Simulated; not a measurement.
Reaction (formal exchange of groups at the Si–C bond): `OC(F)(S)[SiH2]Cl` + `CS[Si](F)(Cl)Cl` → `F[Si](Cl)(Cl)S[SiH2]Cl` + `CC(O)(F)S`

Gas-phase electronic energies from the program, PBE0-D4/def2-TZVP geometries. CCSD(T)/CBS adds triple-zeta CCSD(T) − MP2 to the extrapolated MP2 energy (def2 sets, frozen cores). Functionals use def2-TZVPP. B3LYP here is the variant with VWN-RPA as its local correlation; programs differ in this. Each species was taken in one conformer, which may not be the lowest.

```json
{"level": "r2SCAN-D4", "ΔE (eV)": "-1.32"}
{"level": "B3LYP-D4", "ΔE (eV)": "-1.25"}
{"level": "r2SCAN", "ΔE (eV)": "-1.31"}
{"level": "MP2/def2-TZVPP", "ΔE (eV)": "-1.37"}
{"level": "SCS-MP2/def2-QZVPP", "ΔE (eV)": "-1.33"}
{"level": "HF/CBS(def2)", "ΔE (eV)": "-1.38"}
{"level": "MP2/CBS(def2)", "ΔE (eV)": "-1.38"}
{"level": "CCSD/CBS(def2)", "ΔE (eV)": "-1.33"}
```

Question: What does CCSD(T)/CBS give? (An estimate is asked.)

Answer: the program gave: -1.32 eV. The listed levels differ from it by 0.00, 0.07, 0.01, -0.05, -0.01, -0.06, -0.06, -0.01 eV.

Largest T1 diagnostic among the species: 0.012.

From PBE to PBE0 (25 % exact exchange), in def2-TZVPP and without D4, ΔE moves by −0.09 eV. The D4 term adds −0.03 eV with B3LYP and −0.02 eV with PBE0; it sums over pairs of atoms, weighted by their polarisabilities, and B3LYP, whose exchange is more repulsive, gets the larger term.

CCSD(T)/CBS has its own doubt, a few kJ/mol and more with outer-core shells, so smaller differences from it don't rank the levels.

Wall-clock times of runs on species here (9 to 10 atoms): PBE0-D4/def2-TZVPP single point (4 runs), 2.1 to 9 s each on 2 to 4 threads, plus one NVIDIA H100 GPU for one of the runs; CCSD(T)/def2-TZVPP single point (4 runs), 6.5 s to 4.9 min each on 2 to 4 threads, plus one NVIDIA H100 GPU for one of the runs. They ran on AMD EPYC 7R13 or Arm Neoverse V2. The hosts and some GPUs were shared, so the times are rough. The program was a development build.
